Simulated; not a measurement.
Results of a calculation; reference values are marked as such.
Neutral actinium, 89 electrons, occupied as [Rn] 6d1 7s2.

Level of theory: Dirac Kohn-Sham, PBE, spin-unpolarised, spherical densities, point nucleus; open shells fill j = l - 1/2 first (a radial shooting solver on a logarithmic mesh with Libxc functionals).

Energy parts (eV):
| part | energy |
|---|---|
| total | -701675.28 |
| kinetic | 846368.95 |
| electron-nucleus | -1799413.53 |
| Hartree | 263629.73 |
| exchange-correlation | -12260.43 |

Orbitals (lengths in bohr, moments of r in powers of bohr; r(max) is where P^2 peaks):
orbital	occ.	eigenvalue (eV)	<r^4>	r(max)
1s1/2	2	-106890.9	2.327e-07	0.008600
2s1/2	2	-19710.71	0.00003214	0.05100
2p1/2	2	-18981.12	0.00001858	0.03671
2p3/2	4	-15729.68	0.00003335	0.04527
3s1/2	2	-4913.771	0.001147	0.1438
3p1/2	2	-4583.560	0.0009798	0.1334
3p3/2	4	-3841.084	0.001502	0.1504
3d3/2	4	-3313.752	0.0009603	0.1160
3d5/2	6	-3160.670	0.001087	0.1206
4s1/2	2	-1220.496	0.02378	0.3208
4p1/2	2	-1073.480	0.02448	0.3172
4p3/2	4	-883.2958	0.03630	0.3507
4d3/2	4	-647.8405	0.03909	0.3393
4d5/2	6	-612.6048	0.04369	0.3491
4f5/2	6	-304.0967	0.05059	0.3000
4f7/2	8	-295.2227	0.05347	0.3043
5s1/2	2	-261.3865	0.4596	0.6750
5p1/2	2	-206.1449	0.5672	0.6979
5p3/2	4	-163.5073	0.8524	0.7700
5d3/2	4	-83.1944	1.579	0.8440
5d5/2	6	-77.0254	1.791	0.8685
6s1/2	2	-40.2072	11.89	1.465
6p1/2	2	-24.9420	20.33	1.614
6p3/2	4	-18.2514	34.10	1.809
7s1/2	2	-3.8975	705.7	3.773
6d3/2	1	-2.4049	399.5	2.594
6d5/2	0	-2.0331	516.7	2.729

The highest occupied level is 6d3/2 at -2.405 eV. Summed over all electrons, <r^2> = 111.0 bohr^2, which gives a Langevin (diamagnetic) susceptibility term of -87.9 x 10^-6 cm^3/mol. The density falls to 0.001 e/bohr^3 at r = 5.54 bohr.

Time and hardware: the calculation behind this took 0.28 s of wall time on one thread (processor not recorded).
